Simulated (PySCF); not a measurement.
**Atomic charges against the basis set**

C2H10AlAs.
Geometry (PBE0-D3(BJ)/def2-SVP, Å), atoms numbered from 1 in this order:
```xyz
14
C2H10AlAs angstrom
C     -1.5089   -1.3853   -0.1451
Al    -0.5036    0.2293   -0.6796
C     -0.6239    1.8707    0.4166
As     1.9486   -0.5139    0.0648
H     -1.1544   -2.3009   -0.6474
H     -2.5728   -1.2708   -0.4195
H     -1.4838   -1.5653    0.9429
H     -0.0850    0.3860   -2.2252
H     -1.5564    2.4130    0.1783
H      0.2013    2.5781    0.2289
H     -0.6503    1.6616    1.4994
H      2.5970   -1.7395   -0.5384
H      2.2912   -0.8179    1.5074
H      3.0939    0.4397   -0.1905
```

PBE0 throughout (PySCF), one geometry, spherical d and f functions. Isolated species at its PBE0-D3(BJ)/def2-SVP geometry, gas phase. The calculation is non-relativistic, for arsenic too. Atoms taken as equivalent share a column and are averaged.

Mulliken charges (e):

```tsv
basis	functions	C1/C3	Al2	As4	H5 (×6)	H8	H12/H13/H14
STO-3G	47	-0.448	+0.771	+0.236	+0.036	-0.273	-0.019
pcSseg-0	76	-1.210	+1.226	-0.193	+0.226	-0.263	+0.097
6-31G	78	-0.869	+0.810	+0.112	+0.170	-0.205	-0.001
6-31G*	98	-0.802	+0.562	-0.133	+0.175	-0.141	+0.089
cc-pVDZ	123	-0.322	+0.321	+0.062	+0.046	-0.139	+0.041
def2-SVP	128	-0.447	+0.600	+0.058	+0.056	-0.190	+0.031
aug-cc-pVDZ	199	+0.422	+0.885	-0.507	-0.303	-0.002	+0.200
def2-TZVP	207	-0.632	+0.444	-0.090	+0.129	-0.146	+0.094
cc-pVTZ	277	-0.446	+0.283	+0.130	+0.093	-0.141	+0.020
pcSseg-2	318	-0.435	+0.753	+0.049	+0.043	-0.263	+0.023
```

IAO charges (e):

```tsv
basis	functions	C1/C3	Al2	As4	H5 (×6)	H8	H12/H13/H14
STO-3G	47	-0.752	+0.864	+0.440	+0.106	-0.312	-0.042
pcSseg-0	76	-0.796	+0.652	+0.201	+0.144	-0.211	+0.029
6-31G	78	-0.793	+0.625	+0.258	+0.146	-0.202	+0.010
6-31G*	98	-0.784	+0.675	+0.264	+0.139	-0.219	+0.005
cc-pVDZ	123	-0.783	+0.668	+0.280	+0.139	-0.219	+0.001
def2-SVP	128	-0.778	+0.682	+0.286	+0.136	-0.228	-0.001
aug-cc-pVDZ	199	-0.801	+0.679	+0.275	+0.143	-0.221	+0.003
def2-TZVP	207	-0.812	+0.703	+0.284	+0.144	-0.228	0.000
cc-pVTZ	277	-0.810	+0.695	+0.282	+0.145	-0.226	0.000
pcSseg-2	318	-0.813	+0.702	+0.281	+0.145	-0.228	+0.001
```

Some averages cover members that differ in this geometry, most widely: H12/H13/H14, Mulliken in aug-cc-pVDZ +0.187 to +0.217 e.

Q: Which scheme is steadiest as the basis changes?

A: Largest range over the bases for any column: IAO 0.24 e, Mulliken 1.63 e. IAO charges move least and Mulliken charges most, counted in e. Without the minimal STO-3G basis the ranges are IAO 0.09, Mulliken 1.63 e.

Q: How much do the charges still move between the two largest bases, cc-pVTZ and pcSseg-2?

A: At most, over all atoms: Mulliken 0.470 e, IAO 0.008 e.

Q: What do the same runs give for the total energy, the frontier levels and the dipole moment?

A: 
| basis | energy (Eh) | HOMO (eV) | LUMO (eV) | μ (D) |
| --- | --- | --- | --- | --- |
| STO-3G | -2530.9861 | -4.58 | 5.21 | 4.49 |
| pcSseg-0 | -2557.0242 | -7.41 | 0.05 | 3.96 |
| 6-31G | -2559.6058 | -7.10 | 0.19 | 3.52 |
| 6-31G* | -2559.7157 | -7.03 | 0.16 | 3.45 |
| cc-pVDZ | -2559.9975 | -7.16 | 0.00 | 3.43 |
| def2-SVP | -2559.6211 | -7.22 | -0.04 | 3.48 |
| aug-cc-pVDZ | -2560.0069 | -7.28 | -0.65 | 3.32 |
| def2-TZVP | -2560.0701 | -7.27 | -0.18 | 3.35 |
| cc-pVTZ | -2560.1131 | -7.26 | -0.20 | 3.33 |
| pcSseg-2 | -2560.1198 | -7.29 | -0.29 | 3.36 |

The dipole is fixed by the density alone, so its range of 1.17 D shows that the density itself changes with the basis, not only its division among atoms.

Run times: 10 timed runs behind this (inputs of 14 atoms) needed 3.7 to 50 s of wall time each (median 11 s), on one thread of Arm Neoverse V1 or Arm Neoverse V2. Of these: PBE0/STO-3G NMR shielding, 3.7 s; PBE0/6-31G NMR shielding, 6.8 s; PBE0/def2-SVP NMR shielding, 11 s; PBE0/cc-pVDZ NMR shielding, 12 s; PBE0/def2-TZVP NMR shielding, 24 s; PBE0/pcSseg-2 NMR shielding, 50 s. Each time covers all that its run computed. The hosts were shared with other jobs, which can slow a run.
